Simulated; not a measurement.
Values are calculated unless marked as measured or tabulated.
Re14+, configuration [Kr] 4d10 4f13 5s2.

Code: a radial shooting solver on a logarithmic mesh with Libxc functionals. Model: non-relativistic Kohn-Sham, PBE, spin-polarised, spherical densities, point nucleus; open shells are filled with parallel spins first (spin-orbit coupling, left out, can overturn this in heavy ions); relativity is left out, which matters for an element this heavy.

Energy parts (hartree):
total: -15723.6372
kinetic: 15720.1055
electron-nucleus: -36808.1095
Hartree: 5667.9725
exchange-correlation: -303.6057

Orbitals (lengths in bohr, moments of r in powers of bohr; r(max) is where P^2 peaks; r(90%) holds 90 % of the orbital's charge):
| orbital | occ. | eigenvalue (hartree) | r(90%) | r(max) | <1/r> | <r^2> |
|---|---|---|---|---|---|---|
| 1s up | 1 | -2419.958 | 0.0359 | 0.01340 | 74.45 | 0.0005450 |
| 1s down | 1 | -2419.958 | 0.0359 | 0.01340 | 74.45 | 0.0005450 |
| 2s up | 1 | -407.7016 | 0.131 | 0.07296 | 17.48 | 0.008519 |
| 2s down | 1 | -407.7003 | 0.131 | 0.07296 | 17.48 | 0.008519 |
| 2p up | 3 | -391.4875 | 0.116 | 0.05663 | 17.51 | 0.006296 |
| 2p down | 3 | -391.4867 | 0.116 | 0.05663 | 17.51 | 0.006296 |
| 3s up | 1 | -101.4655 | 0.315 | 0.2002 | 6.732 | 0.05325 |
| 3s down | 1 | -101.4338 | 0.315 | 0.2002 | 6.733 | 0.05323 |
| 3p up | 3 | -93.92153 | 0.307 | 0.1885 | 6.684 | 0.04919 |
| 3p down | 3 | -93.89295 | 0.307 | 0.1885 | 6.685 | 0.04918 |
| 3d up | 5 | -79.85914 | 0.280 | 0.1486 | 6.609 | 0.03817 |
| 3d down | 5 | -79.83889 | 0.279 | 0.1486 | 6.610 | 0.03816 |
| 4s up | 1 | -28.54803 | 0.684 | 0.4487 | 2.927 | 0.2576 |
| 4s down | 1 | -28.50550 | 0.684 | 0.4488 | 2.926 | 0.2577 |
| 4p up | 3 | -25.36289 | 0.700 | 0.4490 | 2.839 | 0.2655 |
| 4p down | 3 | -25.32056 | 0.700 | 0.4490 | 2.838 | 0.2656 |
| 4d up | 5 | -19.54196 | 0.737 | 0.4437 | 2.656 | 0.2825 |
| 4d down | 5 | -19.49967 | 0.737 | 0.4438 | 2.655 | 0.2827 |
| 4f up | 7 | -11.84296 | 0.834 | 0.4037 | 2.315 | 0.3285 |
| 4f down | 6 | -11.79971 | 0.836 | 0.4040 | 2.313 | 0.3296 |
| 5s up | 1 | -11.34820 | 1.40 | 0.9590 | 1.337 | 1.115 |
| 5s down | 1 | -11.33064 | 1.40 | 0.9598 | 1.336 | 1.117 |

The highest occupied level is 5s down at -308.32 eV. The density falls to 0.001 e/bohr^3 at r = 1.99 bohr. Summed over all electrons, <r^2> = 12.28 bohr^2, which gives a Langevin (diamagnetic) susceptibility term of -9.73 x 10^-6 cm^3/mol. Spin moment in Bohr magnetons: 1.

Timing: the run behind this took 0.19 s on one thread (processor not recorded).
